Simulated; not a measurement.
Program: an electronic-structure code. Geometries: PBE0-D4/def2-TZVP. ΔE: electronic, gas phase. CBS: MP2 limit from def2 TZ/QZ plus the TZ coupled-cluster correction, frozen cores. DFT in def2-TZVPP. One conformer a species, not always the lowest.

Consider the redistribution: `C=C[SiH](C)F` + `BN([SiH3])[SiH2]Cl` → `C[SiH](F)[SiH2]Cl` + `BN([SiH3])C=C`.

CCSD(T)/CBS gives +116.2 kJ/mol.

(1) Another level gave +104.0 kJ/mol. Which?
A. LC-ωPBE/def2-TZVPP
B. MP2/def2-TZVPP
C. BHLYP-D4/def2-TZVPP
D. PBE-QIDH/def2-TZVPP

(2) What do rigid-rotor, harmonic-oscillator terms from PBE0-D4/def2-TZVP frequencies (298.15 K, 1 bar) make of the CCSD(T)/CBS value? (Best estimate.)

Largest T1 diagnostic among the species: 0.013.

## Answers

(1) A. LC-ωPBE 104.0, MP2/def2-TZVPP 123.7, PBE-QIDH 109.9, BHLYP-D4 116.6 kJ/mol.

(2) The calculation gave: ΔZPE = +1.3 kJ/mol, ΔH = +117.1 kJ/mol, ΔS = -7 J/(mol·K), ΔG = +119.3 kJ/mol. Modes under 50 cm⁻¹ make the entropy rough.

In def2-TZVPP, CCSD(T) changes the Hartree–Fock value by −13.6 kJ/mol (the triples alone add −2.5 kJ/mol) and MP2 by −5.8 kJ/mol. Leaving LDA and LC-ωPBE aside and taking each functional with its dispersion term where it has one, the values, not all of them listed here, spread over 33.6 kJ/mol, from PBE-D4 to ωB97M-V. LDA lies −6.2 kJ/mol from PBE without D4.

CCSD(T)/CBS has its own doubt, a few kJ/mol and more with outer-core shells, so smaller differences from it don't rank the levels.

Wall-clock times of runs on species here (11 to 13 atoms): PBE-D4/def2-TZVPP single point (4 runs), 2.4 to 3.5 s each on 2 to 4 threads, plus one NVIDIA H100 GPU for one of the runs; PBE0-D4/def2-TZVP vibrational analysis (4 runs), 81 s to 3.5 min each on 2 to 4 threads, plus one NVIDIA H100 GPU for one of the runs. They ran on various AMD EPYC, Arm Neoverse and Intel Xeon processors. The hosts and some GPUs were shared with other jobs. The program was a development build.
